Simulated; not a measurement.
Lr69+, configuration [Ar] 3d10 4s2 4p4. All-electron calculation, Dirac Kohn-Sham, PBE, spin-unpolarised, spherical densities, point nucleus; open shells are shared between the two j in proportion to 2j + 1. Program: a radial shooting solver on a logarithmic mesh with Libxc functionals.

Normalised radial functions P(r) = r R(r) (large component), r in bohr:

r           3p1/2   3d3/2    4s1/2
0.001257   0.2426  0.0009   0.5344
0.001598   0.2953  0.0015   0.5951
0.002015   0.3591  0.0025   0.6510
0.002562   0.4420  0.0041   0.7002
0.00323    0.5424  0.0069   0.7317
0.004107   0.6721  0.0118   0.7368
0.005179   0.8266  0.0200   0.7021
0.006584   1.0191  0.0346   0.6093
0.008303   1.2349  0.0588   0.4500
0.01056    1.4774  0.1013   0.2032
0.01331    1.7050  0.1701  -0.1110
0.01692    1.8836  0.2866  -0.4847
0.02134    1.9271  0.4643  -0.8286
0.02713    1.7374  0.7417  -1.0562
0.03421    1.2308  1.1206  -1.0213
0.04349    0.3247  1.6272  -0.6127
0.05485   -0.8452  2.1831   0.1271
0.06973   -2.0998  2.7123   1.0079
0.08864   -2.9915  3.0159   1.5271
0.1118    -3.1639  2.9287   1.2168
0.1421    -2.5797  2.3962  -0.0244
0.1792    -1.6155  1.6073  -1.5298
0.2278    -0.7188  0.8147  -2.4145
0.2873    -0.2244  0.3053  -2.1400
0.3653    -0.0412  0.0721  -1.1768
0.4606    -0.0044  0.0106  -0.4061
0.5856    -0.0002  0.0007  -0.0747
0.7385    0.0000  0.0000  -0.0072

3p1/2: eigenvalue -11732.1 eV, 1 radial node at r = 0.0466 bohr, <r> = 0.113 bohr, 90 % of the charge inside 0.172 bohr. 3d3/2: eigenvalue -9440.2 eV, 0 radial nodes, <r> = 0.114 bohr, 90 % of the charge inside 0.176 bohr. 4s1/2: eigenvalue -5909.3 eV, 3 radial nodes at r = 0.0123, 0.0530, 0.142 bohr, <r> = 0.242 bohr, 90 % of the charge inside 0.344 bohr.

Time and hardware: the calculation behind this took 0.09 s of wall time on one thread (processor not recorded).
